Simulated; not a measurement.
Results of a calculation; reference values are marked as such.
Species: a nucleus of charge 96.5 with 96 electrons. Configuration: [Rn] 5f9 7s1.

Code: a radial shooting solver on a logarithmic mesh with Libxc functionals. Model: Dirac Kohn-Sham, PBE, spin-unpolarised, spherical densities, finite nucleus; open shells fill j = l - 1/2 first; Fermi nuclear charge, rms radius 5.82 fm (estimated from 0.836 A^(1/3) + 0.57 fm).

Energy parts (eV):
| part | energy |
|---|---|
| total | -864428.25 |
| kinetic | 1086376.22 |
| electron-nucleus | -2256900.53 |
| Hartree | 320344.60 |
| exchange-correlation | -14248.52 |

Orbitals (lengths in bohr, moments of r in powers of bohr; r(90%) holds 90 % of the orbital's charge):
| orbital | occ. | eigenvalue (eV) | <r> | <r^2> | r(90%) | <r^4> |
|---|---|---|---|---|---|---|
| 1s1/2 | 2 | -130019.7 | 0.01271 | 0.0002284 | 0.0237 | 1.516e-07 |
| 2s1/2 | 2 | -24733.51 | 0.05246 | 0.003336 | 0.0833 | 0.00002005 |
| 2p1/2 | 2 | -23920.96 | 0.04215 | 0.002269 | 0.0718 | 0.00001126 |
| 2p3/2 | 4 | -19054.90 | 0.05302 | 0.003428 | 0.0862 | 0.00002313 |
| 3s1/2 | 2 | -6337.605 | 0.1369 | 0.02161 | 0.202 | 0.0007115 |
| 3p1/2 | 2 | -5959.794 | 0.1281 | 0.01929 | 0.194 | 0.0005964 |
| 3p3/2 | 4 | -4824.590 | 0.1476 | 0.02535 | 0.221 | 0.001006 |
| 3d3/2 | 4 | -4224.428 | 0.1269 | 0.01890 | 0.197 | 0.0006287 |
| 3d5/2 | 6 | -4000.552 | 0.1326 | 0.02050 | 0.205 | 0.0007280 |
| 4s1/2 | 2 | -1658.177 | 0.2962 | 0.09919 | 0.424 | 0.01409 |
| 4p1/2 | 2 | -1483.913 | 0.2935 | 0.09823 | 0.426 | 0.01414 |
| 4p3/2 | 4 | -1180.867 | 0.3312 | 0.1246 | 0.478 | 0.02257 |
| 4d3/2 | 4 | -903.4761 | 0.3260 | 0.1224 | 0.482 | 0.02301 |
| 4d5/2 | 6 | -848.6792 | 0.3370 | 0.1306 | 0.498 | 0.02610 |
| 4f5/2 | 6 | -483.3750 | 0.3220 | 0.1209 | 0.496 | 0.02562 |
| 4f7/2 | 8 | -468.5242 | 0.3273 | 0.1247 | 0.504 | 0.02721 |
| 5s1/2 | 2 | -374.5547 | 0.6083 | 0.4139 | 0.858 | 0.2396 |
| 5p1/2 | 2 | -304.2097 | 0.6289 | 0.4443 | 0.894 | 0.2810 |
| 5p3/2 | 4 | -228.5068 | 0.7091 | 0.5645 | 1.01 | 0.4547 |
| 5d3/2 | 4 | -125.1762 | 0.7834 | 0.6975 | 1.14 | 0.7339 |
| 5d5/2 | 6 | -113.9217 | 0.8115 | 0.7485 | 1.18 | 0.8480 |
| 6s1/2 | 2 | -53.9393 | 1.354 | 2.052 | 1.93 | 6.118 |
| 6p1/2 | 2 | -33.6094 | 1.520 | 2.609 | 2.20 | 10.34 |
| 6p3/2 | 4 | -22.2236 | 1.803 | 3.683 | 2.64 | 21.14 |
| 7s1/2 | 1 | -5.8861 | 3.948 | 17.65 | 5.81 | 486.4 |
| 5f5/2 | 6 | -4.7011 | 1.295 | 2.174 | 2.15 | 14.00 |
| 5f7/2 | 3 | -3.3867 | 1.371 | 2.512 | 2.31 | 21.67 |

The highest occupied level is 5f7/2 at -3.387 eV. Summed over all electrons, <r^2> = 77.84 bohr^2, which gives a Langevin (diamagnetic) susceptibility term of -61.6 x 10^-6 cm^3/mol.

Cost: the run behind this took 0.3 s of wall time on one thread (processor not recorded).
